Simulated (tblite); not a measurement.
C₆H₁₈AlNSi.
SMILES with atom numbers: `[CH3:1][N+:2]1([CH3:3])[AlH2-:4][CH2:5][CH2:6][C@H:7]1[CH2:8][SiH3:9]` (hydrogens: H10, H11, H12 on C1; H13, H14, H15 on C3; H16, H17 on Al4; H18, H19 on C5; H20, H21 on C6; H22 on C7; H23, H24 on C8; H25, H26, H27 on Si9)

Geometry (GFN2-xTB, Å), atoms numbered from 1 in this order:
```xyz
27
C6H18AlNSi angstrom
C     -1.7937   -1.2398   -0.5332
N     -1.0791   -0.1772    0.1539
C     -1.2666   -0.3137    1.5889
Al    -1.8537    1.6312   -0.4529
C     -0.0244    2.4260   -0.1270
C      0.9041    1.2552    0.2531
C      0.3330   -0.0673   -0.2660
C      1.2024   -1.2630    0.1078
Si     2.9464   -1.2270   -0.6627
H     -2.8648   -1.0688   -0.4061
H     -1.5715   -1.2008   -1.5985
H     -1.5460   -2.2332   -0.1457
H     -2.3368   -0.3062    1.7949
H     -0.8364   -1.2403    1.9799
H     -0.8272    0.5417    2.0978
H     -2.1664    1.3226   -1.9593
H     -3.0850    1.7353    0.5004
H      0.3152    2.8159   -1.1023
H      0.1493    3.2551    0.5693
H      1.9035    1.3816   -0.1745
H      1.0312    1.1967    1.3366
H      0.2827    0.0176   -1.3605
H      1.2970   -1.3194    1.1940
H      0.7090   -2.1822   -0.2145
H      3.4803   -2.5904   -0.6094
H      2.8493   -0.7805   -2.0519
H      3.8284   -0.3428    0.1000
```

Method: GFN2-xTB as coded in tblite; computed harmonic values from a numerical Hessian at the method's own geometry, unscaled. This tight-binding method is rough: wavenumbers can miss measured ones by several per cent, in bad cases by 10 to 20. Modes of hydrogen on aluminium and silicon can be 10 to 20 % off. One conformer, not necessarily the lowest.

Harmonic wavenumbers (cm⁻¹): 58.0, 60.9, 103.9, 112.1, 145.3, 178.4, 212.1, 228.9, 236.6, 258.8, 283.7, 302.3, 331.6, 430.6, 439.9, 461.2, 497.2, 520.5, 542.2, 547.8, 563.0, 607.7, 674.7, 757.2, 769.3, 777.0, 786.1, 804.2, 806.4, 809.1, 924.4, 965.4, 1026.9, 1034.8, 1044.6, 1069.6, 1082.4, 1109.3, 1133.2, 1165.9, 1185.3, 1220.5, 1243.8, 1253.2, 1269.8, 1291.4, 1334.3, 1355.3, 1402.7, 1423.4, 1463.6, 1467.7, 1472.6, 1477.3, 1484.8, 1487.9, 1511.7, 1661.2, 1705.8, 2255.1, 2269.2, 2278.0, 2831.1, 2883.0, 2913.8, 2931.0, 2935.8, 2946.8, 2963.6, 2968.3, 2975.0, 2980.5, 3004.3, 3017.6, 3027.1.

A = 1790, B = 742.1, C = 622.0 MHz; mass 159.102 u (most abundant isotopes); point group C1, symmetry number 1.

Q: Zero-point energy?

A: ½Σν̃ = 47878 cm⁻¹ = 572.75 kJ/mol.

Q: What is S at 400 K and 1 bar for an ideal gas of classical rigid rotors and harmonic oscillators?

A: Translation 178.19, rotation 130.62, vibration 236.66: S = 545.5 J/(mol K).

Q: And Cp and H(400 K) − H(0)?

A: Cp = 285.47 J/(mol K), of which vibrations give 252.21 (their classical limit is 75 R = 623.6); H(400 K) − H(0) = 64.13 kJ/mol without the zero-point energy, 50.83 from vibrations.

Q: What must be added to the electronic energy to get the Gibbs energy at 400 K and 1 bar?

A: ZPE + [H(400 K) − H(0)] − T·S = 572.75 + 64.13 − 218.19 = 418.69 kJ/mol.

Q: Which modes carry the vibrational entropy at 400 K?

A: 58.0 cm⁻¹: 21.36; 60.9 cm⁻¹: 20.96; 103.9 cm⁻¹: 16.55; 112.1 cm⁻¹: 15.92; 145.3 cm⁻¹: 13.80; 178.4 cm⁻¹: 12.14 J/(mol K); the other 69 give 135.93 together.

Hindered rotation and anharmonicity are outside this model. Other conformers, if any are populated, would add a mixing term that is left out. The structure is chiral; the term R ln 2 for an equal mix with its mirror image is left out.

The run took 1.4 s wall on AMD EPYC 9R45, one thread (shared host). The figure is for the frequency step alone.
